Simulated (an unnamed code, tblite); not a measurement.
Cost and result up the ladder for MoO2(NMe2)2 (C₄H₁₂MoN₂O₂) (21 atoms). Total charge 0; singlet. Geometry: PBE-D4/def2-SVP.

Cartesian coordinates in Å:
```
Mo 1.169 0.393 -0.506
O 1.563 2.055 -0.663
O 2.344 -0.744 -1.026
N -0.454 0.071 -1.542
C -0.803 -1.233 -2.080
C -1.464 1.095 -1.758
H -1.698 -1.662 -1.571
H 0.039 -1.943 -1.960
H -1.040 -1.159 -3.167
H -1.105 2.080 -1.404
H -1.706 1.186 -2.843
H -2.414 0.855 -1.223
N 0.818 0.051 1.385
C 0.947 -1.268 1.982
C 0.313 1.069 2.291
H 1.585 -1.226 2.895
H 1.414 -1.976 1.271
H -0.044 -1.681 2.286
H 0.319 2.063 1.805
H -0.729 0.846 2.620
H 0.947 1.128 3.207
```

The unnamed code on 2 threads of AMD EPYC 7R13 on a shared host and a share (18 GiB) of an NVIDIA H100 80GB HBM3; xTB runs through tblite. Times are rough, summed over both states, and most runs start from the orbitals of an earlier one. ωB97M-V/def2-TZVP serves as the yardstick here, not as an exact answer. The other state is a doublet.

In the def2 sets Mo takes a core potential; there is no spin–orbit coupling. The xTB rows come from tblite.

Raw xTB energies of ions are shifted by several eV.

| level | functions | wall time |
| --- | --- | --- |
| GFN2-xTB | 53 | – |
| GFN1-xTB | 65 | – |
| PBE-D4/def2-TZVP | 360 | 21 s |
| PBE0-D4/def2-TZVP | 360 | 23 s |
| ωB97M-V/def2-TZVP | 360 | 42 s |

Question: Estimate what each level gives for the vertical IE (eV).

Answer: 
| level | vertical IE (eV) | difference from ωB97M-V/def2-TZVP (eV) |
| --- | --- | --- |
| GFN2-xTB | 12.68 | 4.44 |
| GFN1-xTB | 13.33 | 5.09 |
| PBE-D4/def2-TZVP | 7.83 | -0.41 |
| PBE0-D4/def2-TZVP | 8.05 | -0.19 |
| ωB97M-V/def2-TZVP | 8.24 | 0.00 |
